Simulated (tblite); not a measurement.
Compound: C6H14OP (charge +1).
SMILES with atom numbers: `[CH3:1][O:2][CH2:3][P@H+:4]([CH3:5])[CH:6]1[CH2:7][CH2:8]1` (hydrogens: H9, H10, H11 on C1; H12, H13 on C3; H14 on P4; H15, H16, H17 on C5; H18 on C6; H19, H20 on C7; H21, H22 on C8)

Computed with GFN2-xTB (tblite), gas phase: L-BFGS steps from a force-field or distance-geometry start until the largest atomic force falls under 0.01 eV/Å.

Step 7: E = -710.6626 eV
```
atom  x, y, z in Å  |  force x, y, z in eV/Å
C1      3.5299    0.5699   -0.1285   -0.025   0.001   0.029
O2      2.3459   -0.1851    0.0943    0.047  -0.007   0.001
C3      1.2041    0.5457   -0.2291    0.117   0.040   0.019
P4     -0.2051   -0.5618    0.0093   -0.191  -0.026  -0.011
C5     -0.0452   -1.9258   -1.1413    0.037  -0.041  -0.035
C6     -1.6812    0.3550   -0.4104    0.000   0.020   0.007
C7     -2.3764    1.1821    0.6395    0.004  -0.046  -0.014
C8     -3.0037   -0.0838    0.1583   -0.021   0.047   0.005
H9      3.6191    0.8403   -1.1857    0.040  -0.042   0.025
H10     3.5121    1.4839    0.4733    0.071  -0.026   0.012
H11     4.3667   -0.0556    0.1702   -0.038  -0.014  -0.005
H12     1.1085    1.4668    0.3636   -0.022   0.073   0.085
H13     1.1816    0.8172   -1.2959    0.085   0.194  -0.195
H14    -0.2550   -0.9926    1.3125    0.049  -0.034   0.092
H15    -0.9234   -2.5721   -1.0924    0.106  -0.018   0.023
H16     0.0013   -1.4508   -2.1240    0.025  -0.183  -0.126
H17     0.8692   -2.4918   -0.9648   -0.039  -0.021   0.016
H18    -1.6338    0.7136   -1.4341   -0.126   0.068   0.003
H19    -2.7987    2.1247    0.3215   -0.002  -0.067   0.072
H20    -1.9490    1.2032    1.6352   -0.094   0.008  -0.081
H21    -3.8622   -0.0224   -0.4952    0.019  -0.004   0.098
H22    -3.0152   -0.9410    0.8193   -0.041   0.079  -0.020
```

Step 8: E = -710.6721 eV
```
atom  x, y, z in Å  |  force x, y, z in eV/Å
C1      3.5310    0.5688   -0.1265    0.003  -0.001   0.015
O2      2.3419   -0.1786    0.0955    0.127  -0.095   0.002
C3      1.2041    0.5540   -0.2315    0.117  -0.004  -0.012
P4     -0.2042   -0.5589   -0.0001   -0.177  -0.039  -0.010
C5     -0.0431   -1.9305   -1.1432    0.029  -0.039  -0.071
C6     -1.6840    0.3537   -0.4123   -0.063   0.106  -0.007
C7     -2.3758    1.1839    0.6403   -0.078  -0.065  -0.003
C8     -3.0064   -0.0843    0.1579   -0.036   0.080   0.068
H9      3.6232    0.8392   -1.1841    0.034  -0.051   0.035
H10     3.5194    1.4837    0.4738    0.063  -0.028   0.021
H11     4.3661   -0.0614    0.1720   -0.079   0.004  -0.011
H12     1.1156    1.4677    0.3687   -0.087   0.150   0.107
H13     1.1903    0.8323   -1.2963    0.067   0.194  -0.199
H14    -0.2494   -0.9901    1.3025    0.046  -0.034   0.103
H15    -0.9150   -2.5841   -1.0918    0.054   0.012   0.043
H16     0.0037   -1.4694   -2.1326    0.027  -0.162  -0.106
H17     0.8671   -2.4990   -0.9621    0.032  -0.011   0.031
H18    -1.6430    0.7209   -1.4352   -0.114   0.030   0.050
H19    -2.8045    2.1290    0.3265    0.063  -0.169   0.078
H20    -1.9551    1.2055    1.6417   -0.097  -0.012  -0.178
H21    -3.8703   -0.0228   -0.4916    0.085   0.002   0.120
H22    -3.0220   -0.9401    0.8242   -0.015   0.131  -0.076
```

Task: Estimate the geometry and energy of step 9. (The exact step hangs on the optimiser's Hessian estimate; all steps are aligned on step 8, rigid shifts and turns removed.)

Result: E = -710.6845 eV, largest force 0.246 eV/Å
```
atom  x, y, z in Å  |  force x, y, z in eV/Å
C1      3.5329    0.5670   -0.1236    0.038  -0.007  -0.003
O2      2.3384   -0.1711    0.0971    0.156  -0.150  -0.021
C3      1.2056    0.5660   -0.2354    0.080  -0.030  -0.050
P4     -0.2049   -0.5549   -0.0144   -0.079  -0.028  -0.012
C5     -0.0395   -1.9380   -1.1473    0.019  -0.028  -0.096
C6     -1.6896    0.3540   -0.4152   -0.135   0.169   0.006
C7     -2.3768    1.1857    0.6417   -0.160  -0.094   0.001
C8     -3.0112   -0.0837    0.1589   -0.030   0.122   0.115
H9      3.6297    0.8367   -1.1810    0.024  -0.055   0.033
H10     3.5311    1.4830    0.4749    0.046  -0.029   0.034
H11     4.3637   -0.0698    0.1745   -0.093   0.011  -0.008
H12     1.1242    1.4716    0.3778   -0.155   0.161   0.079
H13     1.2040    0.8573   -1.2994    0.049   0.158  -0.114
H14    -0.2405   -0.9868    1.2890    0.036  -0.026   0.086
H15    -0.9024   -2.6014   -1.0903   -0.028   0.044   0.064
H16     0.0077   -1.4992   -2.1469    0.030  -0.127  -0.073
H17     0.8652   -2.5097   -0.9576    0.117   0.015   0.051
H18    -1.6582    0.7319   -1.4357   -0.096  -0.008   0.076
H19    -2.8116    2.1322    0.3349    0.104  -0.217   0.051
H20    -1.9656    1.2086    1.6480   -0.063  -0.042  -0.224
H21    -3.8805   -0.0233   -0.4844    0.116   0.020   0.108
H22    -3.0321   -0.9366    0.8300    0.025   0.140  -0.101
```

The energy changes by -0.0124 eV. The first-order estimate −F·Δx gives -0.0169 eV and the mean of the old and new forces, exact on a quadratic surface, -0.0124 eV. The step makes an angle of 69° with the force vector and moves no atom by more than 0.033 Å.

What follows is the cost of the whole relaxation. On Arm Neoverse V1, one thread, shared host, this took 0.75 s.
